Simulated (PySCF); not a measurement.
**Which determinant of AtPb⁺ lies lowest?**

Unrestricted PBE0; At def2-SVP with ECP60, Pb def2-SVP with ECP60; scalar-relativistic core potentials (PySCF 2.14). Outer shells of the fragments: At 5d10 6s2 6p5; Pb+ 5d10 6s2 6p1.

Followed along the bond (rough minima from three points):

| 2Ms+1 | unpaired | ⟨S²⟩ at the start | R at minimum (Å) | Te (eV) |
| --- | --- | --- | --- | --- |
| 1 | none | 0.00 | 2.78 | 0.00 |
| 3 | π ↑↑ | 2.00 | none in the scan | ≤ 2.18 |

Solutions found at the starting distance of 2.920 Å, counted from the lowest of them; the search is not exhaustive and high or unbound solutions are not listed, so other states can lie among these:

```csv
2Ms+1,unpaired,term,E (eV),⟨S²⟩,⟨Lz²⟩,μ (D)
1,none,¹Σ⁺,0.00,0.00,0.00,5.44
3,π ↑↑,mixed,2.26,2.00,2.01,0.88
3,π ↑↑,mixed,2.39,2.00,2.01,0.97
1,π ↑↓,mixed,2.40,1.01,2.01,0.99
3,"σ ↑, π ↑",³Π,2.90,2.00,1.00,2.63
1,"σ ↓, π ↑",mixed,3.04,1.01,1.00,2.65
3,"σ ↑, π ↑",³Π,4.02,2.00,1.01,1.58
1,"σ ↓, π ↑",mixed,4.11,1.00,1.01,1.69
3,σ ↑↑,³Σ⁺,4.34,2.00,0.00,3.01
1,π ↑↑↓↓,mixed,7.60,2.01,4.02,-6.55
```

A term symbol is given only where ⟨S²⟩ and ⟨Lz²⟩ are close to those of a pure state; real π, δ and φ orbitals otherwise mix terms. A positive dipole points towards Pb; it is taken about the centre of mass and depends on that origin.

These are scalar-relativistic numbers at best; spin–orbit coupling would shift them, the dissociation energy most. Counting both spins, an empty level lies below a filled one in some of these solutions, because spin and occupation are held.

Timing: the PySCF run behind this (2 atoms in its input) took 10 s (wall time) on one thread of Arm Neoverse V1. The host was shared with other jobs, which can slow a run.
